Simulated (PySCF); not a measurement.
HO4Re, singlet, geometry from GFN2-xTB (such geometries of metal compounds can be far from the true shape: here Re–O–H is straight, where a bent hydroxyl group is expected, and the dipole moment depends on it) (core potentials on Re).

The PySCF input:
```python
from pyscf import gto, scf, dft

mol = gto.Mole()
mol.atom = '''
    Re    0.00720066   -0.00566485   -0.00452696
    O     0.99984338    0.87729986   -1.01190406
    O     1.02680502   -0.75889430    1.07844451
    O    -0.61787859   -1.22670310   -0.95221699
    O    -1.23740653    0.97348381    0.77794252
    H    -1.91095539    1.50337347    1.20139455
'''
mol.basis = 'def2-sv(p)'
mol.ecp = {'Re': 'def2-sv(p)'}
mol.verbose = 4
mol.build()

mf = dft.RKS(mol)
mf.xc = 'tpss'
mf = mf.density_fit(auxbasis='def2-universal-jkfit')
mf.kernel()
```

### Question
Estimate the total energy that DF-TPSS/def2-SV(P) in PySCF returns for this input.

### Answer
-379.6641 Eh

### Question
Give the dipole moment at the level DF-TPSS/def2-SV(P).

### Answer
4.77 D
